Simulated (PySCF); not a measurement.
A GIAO shielding run with PySCF 2.14 (density fitting, non-relativistic, gas phase) on N-methylpyrrolidin-2-one (CN1CCCC1=O, C5H9NO):

```
{"job": {"kind": "nmr", "xc": "wB97X-D", "basis": "pcSseg-1", "pop": false}, "charge": 0, "multiplicity": 1}
C      2.143298    -0.066849     0.290004
N      0.724077    -0.094636     0.103879
C      0.021992     0.843221    -0.737186
C     -1.393581     0.259464    -0.811747
C     -1.526755    -0.534235     0.483330
C     -0.096474    -0.894975     0.851099
O      0.268895    -1.709123     1.669689
H      2.481136     0.903981     0.694073
H      2.677265    -0.250466    -0.657469
H      2.398394    -0.858679     1.007578
H      0.028847     1.858722    -0.292475
H      0.500337     0.921803    -1.727767
H     -1.464756    -0.418888    -1.675717
H     -2.159842     1.036281    -0.938191
H     -1.935793     0.072245     1.309177
H     -2.144559    -1.439070     0.411508
```

Hardware: 1 thread of an Arm Neoverse V2, shared host. The job also computes ring-centre shieldings.

Problem. How large is the calculation?

Solution. 54 electrons, 164 basis functions and 842 auxiliary functions.

Problem. How long does it take?

Solution. 21 s of wall time, with 14 SCF cycles and 6 response iterations. Times on a shared host scatter by some tens of per cent.

Problem. And these other runs on the same molecule and hardware: GIAO shielding at BP86/pcSseg-1; GIAO shielding at HF/pcSseg-1; GIAO shielding at KT3/pcSseg-1; GIAO shielding at OPBE/pcSseg-1; GIAO shielding at PBE/pcSseg-1?

Solution. BP86/pcSseg-1: 164 functions, 24 s; HF/pcSseg-1: 164 functions, 7.1 s; KT3/pcSseg-1: 164 functions, 26 s; OPBE/pcSseg-1: 164 functions, 26 s; PBE/pcSseg-1: 164 functions, 24 s.
